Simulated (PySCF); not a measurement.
# A ladder of Hamiltonians for Es⁸¹⁺ (einsteinium, charge +81)

Occupied: 1s1/2, 2s1/2, 2p1/2, 2p3/2, 3s1/2, 3p1/2, 3p3/2. Hartree-Fock calculated with PySCF 2.14 in an uncontracted even-tempered set (16 s from 15 bohr⁻², ratio 2.7; 14 p from 18 bohr⁻², ratio 2.7), Gaussian nucleus throughout. NR is non-relativistic, sf-X2C the spin-free one-electron X2C Hamiltonian, X2C adds the bare one-electron spin-orbit term, X2C-SNSO screens it by Boettger's factors, DC is four-component Dirac-Coulomb, and the Gaunt and Breit terms are added at first order (total energies over the DC spinors, levels after relaxing the spinors in that mean field). QED terms are absent. Levels marked empty are virtual spinors of this ion; the basis has s and p functions only, so 3d, which can lie below the n = 4 levels, is absent.

| Hamiltonian | E (hartree) |
| --- | --- |
| NR | -22227.9087 |
| sf-X2C | -25310.8796 |
| X2C | -25453.9930 |
| X2C-SNSO | -25447.2701 |
| DC | -25468.1254 |
| DC+Gaunt | -25422.5462 |
| DC+Breit | -25426.7557 |

| level (eV) | NR | sf-X2C | X2C | X2C-SNSO | DC | DC+Gaunt | DC+Breit |
| --- | --- | --- | --- | --- | --- | --- | --- |
| 1s1/2 | -124942.4 | -146827.7 | -146703.6 | -146709.4 | -146970.2 | -146287.0 | -146335.7 |
| 2s1/2 | -27861.7 | -34261.7 | -34224.7 | -34226.4 | -34272.2 | -34185.9 | -34193.6 |
| 2p1/2 | -27285.4 | -29151.3 | -33493.7 | -33370.8 | -33414.7 | -33276.3 | -33287.5 |
| 2p3/2 | -27285.4 | -29151.3 | -27718.1 | -27744.7 | -27773.6 | -27692.8 | -27704.4 |
| 3s1/2 | -11466.5 | -13436.9 | -13426.0 | -13426.5 | -13438.0 | -13416.2 | -13418.8 |
| 3p1/2 | -11218.0 | -11963.1 | -13115.0 | -13083.3 | -13095.1 | -13060.5 | -13064.2 |
| 3p3/2 | -11218.0 | -11963.1 | -11568.4 | -11575.8 | -11582.7 | -11561.7 | -11565.5 |
| 4s1/2 (empty) | -6075.8 | -6840.6 | -6837.8 | -6837.9 | -6841.9 | -6833.5 | -6834.8 |
| 4p1/2 (empty) | -5969.6 | -6297.3 | -6730.2 | -6718.2 | -6722.8 | -6709.6 | -6711.2 |
| 4p3/2 (empty) | -5969.6 | -6297.3 | -6149.6 | -6152.3 | -6154.7 | -6146.8 | -6148.4 |

Question: How large are the two-electron picture-change error of X2C and the Breit correction in the total energy?

Answer: X2C-1e lies 14.1324 hartree above Dirac-Coulomb; Gaunt adds 45.5792 and the full Breit term 41.3697 hartree.

| interval (eV) | X2C | X2C-SNSO | DC | DC+Gaunt | DC+Breit |
| --- | --- | --- | --- | --- | --- |
| 2p3/2 − 2p1/2 | 5776 | 5626 | 5641 | 5583 | 5583 |
| 3p3/2 − 3p1/2 | 1547 | 1507 | 1512 | 1499 | 1499 |
| 4p3/2 − 4p1/2 | 580.6 | 565.9 | 568.1 | 562.8 | 562.9 |

Weight of the small component: 1s1/2 0.151, 2s1/2 0.0368, 2p1/2 0.0368, 2p3/2 0.0304, 3s1/2 0.0141, 3p1/2 0.0140, 3p3/2 0.0122, 4s1/2 0.00677, 4p1/2 0.00690, 4p3/2 0.00601.

Koopmans' value for the highest occupied level at DC+Breit: 11565.5 eV, against an ionisation energy of 11570 ± 160 eV (theoretical estimate listed by NIST; NIST Atomic Spectra Database, ionization energies); the former lacks relaxation, correlation, QED and recoil.

The whole ladder took 120 s of wall time on 1 thread of Intel(R) Xeon(R) Platinum 8375C CPU @ 2.90GHz (shared host), launched as `OMP_NUM_THREADS=1 python relrun2.py TASK.json OUT` (a driver that calls PySCF for each Hamiltonian).
